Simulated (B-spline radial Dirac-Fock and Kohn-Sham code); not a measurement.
Scattering functions of Bk⁸⁷⁺

System: berkelium as Bk⁸⁷⁺, configuration 1s2 2s2 2p6.

Calculated with a radial B-spline solver, using Dirac-Fock orbitals of the configuration average with a finite nucleus. f₀ is the Fourier transform of the spherical electron density, S the Waller-Hartree incoherent function, and s = sin θ/λ. The electron scattering factor follows from the Mott-Bethe formula f_e = 0.023934 Å⁻¹·(Z − f₀)/s².

```csv
s (Å⁻¹),f₀,S,f_e (Å)
0,10.000,0.000,–
0.05,10.000,0.001,832.907
0.1,9.998,0.002,208.230
0.15,9.996,0.005,92.549
0.2,9.993,0.008,52.061
0.25,9.989,0.013,33.320
0.3,9.984,0.019,23.140
0.35,9.978,0.026,17.002
0.4,9.972,0.034,13.018
0.45,9.964,0.043,10.287
0.5,9.956,0.053,8.333
0.6,9.936,0.076,5.788
0.7,9.913,0.103,4.254
0.8,9.887,0.135,3.258
0.9,9.858,0.170,2.575
1,9.825,0.209,2.086
1.1,9.788,0.252,1.725
1.2,9.749,0.298,1.450
1.4,9.660,0.403,1.067
1.6,9.560,0.520,0.817
1.8,9.447,0.651,0.647
2,9.324,0.793,0.525
2.5,8.972,1.194,0.337
3,8.568,1.644,0.235
3.5,8.124,2.128,0.174
4,7.652,2.628,0.134
5,6.675,3.627,0.086
6,5.722,4.559,0.061
```

f₀ starts at the number of electrons, 10. The sum of ⟨r²⟩ over the electrons is 0.02410 bohr². For an ion f_e diverges as s goes to zero, because of the net charge.
